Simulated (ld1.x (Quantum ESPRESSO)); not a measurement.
# polonium (Po): ultrasoft pseudisation with PBEsol, scalar-relativistic reference atom.

ld1.x (Quantum ESPRESSO) 7.5 input, shortened:

```
&input
   title='Po', zed=84., rel=1, dft='PBESOL', iswitch=3,
   config='[Xe] 4f14 5d10 6s2 6p4'
 /
 &inputp
   pseudotype=3, tm=.true., lloc=-1, rcloc=0.72,
   nlcc=.true.,
   which_augfun='PSQ', rmatch_augfun_nc=.true.
 /
6
5S  1  0   2.00   0.00  1.05  1.25  0.0
6S  2  0   2.00   0.00  1.05  1.25  0.0
5P  2  1   6.00   0.00  1.55  1.70  0.0
6P  3  1   4.00   0.00  1.55  1.70  0.0
5D  3  2  10.00   0.00  0.85  1.20  0.0
5D  3  2   0.00  -0.50  0.85  1.20  0.0
 &test
   configts(1)='5s2 5p6 5d10 6s2 6p4'
 /
```

Poles of the logarithmic derivatives, all-electron (AE) and pseudo (PS). s: poles at -12.6, 4.3 (AE) and -12.6, 4.3 (PS) Ry. p: poles at -7.6 (AE) and -7.6, -3.0 (PS) Ry. d: poles at -1.6 (AE) and -1.6 (PS) Ry. Test radius 1.85 bohr.

* Ghost test: ghost states, extra bound levels that the all-electron valence spectrum of the same l lacks: p at -41.4 eV, f at -0.94 eV (s not tested); a true bound ghost makes a file unfit for plane-wave use (spherical-Bessel basis up to 400 Ry, 20 bohr box)
* Configuration tests: test run stopped at test 5 of 7 (negative rho), 3 before it not solved; not counted: 5s2 5p6 5d10 6s2 6p2 (solver errors, printed error -9.7 eV); 5s2 5p6 5d10 6s2 6p1 (solver errors, printed error +620 meV); 5s1 5p6 5d10 6s2 6p4 (solver errors, printed error -148 eV)
* Lowest eigenvalue of the overlap operator: -0.08 (s channel); it is negative, so in a basis up to 400 Ry S is not positive definite and the file is unfit for use
* Density cutoff estimated by the generator: 529 Ry

Note: ghost states, extra bound levels that the all-electron valence spectrum of the same l lacks: p at -41.4 eV, f at -0.94 eV (s not tested). A true bound ghost makes a file unfit for plane-wave use. Its overlap operator is not positive definite in a basis up to 400 Ry (lowest eigenvalue s -0.08), so the file is unfit for use: the generalised eigenproblem breaks down once the basis is large enough, and its test numbers describe a broken file.

Timing: the calculation behind this needed 3.4 s of wall time on one thread (processor not recorded).
